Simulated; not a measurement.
Reactions of AlH6N3 (`[NH2][Al]([NH2])[NH2]`).

Gas-phase electronic energies from the program, PBE0-D4/def2-TZVP geometries. CCSD(T)/CBS is the MP2 limit (def2-TZVPP, def2-QZVPP) plus CCSD(T) − MP2 in def2-TZVPP, frozen cores. This one scheme is used for every species. DFT in def2-TZVPP. Elements past krypton have def2 core potentials. For Br, Ga, I, In, Mg, W outer-core shells are correlated without core-valence functions, which leaves a few kJ/mol of doubt a bond. Scalar relativity is left out up to krypton. One conformer a species, not always the lowest.

| reaction | CCSD(T)/CBS(def2) (kJ/mol) |
| --- | --- |
| `[NH2][Al]([NH2])[NH2]` + H₂ → `[NH2][AlH][NH2]` + NH₃ | 59 |
| `[NH2][Al]([NH2])[NH2]` + `[CH3][InH][Br]` → `[CH3][Al]([NH2])[NH2]` + `[NH2][InH][Br]` | 50 |
| `[NH2][Al]([NH2])[NH2]` + HBr → `[NH2][Al]([NH2])[Br]` + NH₃ | -90 |
| `[NH2][Al]([NH2])[NH2]` + `C#CC=O` → `C#[C][Al]([NH2])[NH2]` + `NC=O` | -36 |
| `[NH2][Al]([NH2])[NH2]` + `C=CI` → `[NH2][AlH][NH2]` + `C=C(N)I` | 126 |
| `[NH2][Al]([NH2])[NH2]` + `[Cl][Ga]([Cl])[Br]` → `[NH2][Al]([NH2])[Br]` + `[NH2][Ga]([Cl])[Cl]` | ? |
| `[NH2][Al]([NH2])[NH2]` + `CC[SiH2][SiH3]` → `C[CH2][Al]([NH2])[NH2]` + `N[SiH2][SiH3]` | 47 |
| `[NH2][Al]([NH2])[NH2]` + `[CH3][Mg][N](C)C` → `[CH3][Al]([NH2])[NH2]` + `C[N](C)[Mg][NH2]` | ? |
| `[NH2][Al]([NH2])[NH2]` + CH₃OH → `C[O][Al]([NH2])[NH2]` + NH₃ | -48 |
| `[NH2][Al]([NH2])[NH2]` + `[S]=[W](=[S])([Cl])[Cl]` → `[NH2][Al]([NH2])[Cl]` + `[NH2][W](=[S])(=[S])[Cl]` | ? |

Task: Fill in the missing values. (Best estimate.)

Result: Computed: `[NH2][Al]([NH2])[NH2]` + `[Cl][Ga]([Cl])[Br]` → `[NH2][Al]([NH2])[Br]` + `[NH2][Ga]([Cl])[Cl]`: -16.8 kJ/mol; `[NH2][Al]([NH2])[NH2]` + `[CH3][Mg][N](C)C` → `[CH3][Al]([NH2])[NH2]` + `C[N](C)[Mg][NH2]`: +12.0 kJ/mol; `[NH2][Al]([NH2])[NH2]` + `[S]=[W](=[S])([Cl])[Cl]` → `[NH2][Al]([NH2])[Cl]` + `[NH2][W](=[S])(=[S])[Cl]`: -53.2 kJ/mol.

Largest T1 diagnostic: 0.022, for `[NH2][W](=[S])(=[S])[Cl]`.

Wall times of runs on species here (2 to 14 atoms): PBE0-D4/def2-TZVPP single point (26 runs), 0.05 to 8 s each; MP2/def2-QZVPP single point (19 runs), 5.5 to 35 s each; PBE0-D4/def2-TZVP relaxation (26 runs), 0.15 to 91 s each; PBE0-D4/def2-TZVP vibrational analysis (25 runs), 0.15 s to 3.7 min each. They ran on 2 to 4 threads of various AMD EPYC, Arm Neoverse and Intel Xeon processors (where recorded). Some hosts were shared, and the program was a development build.
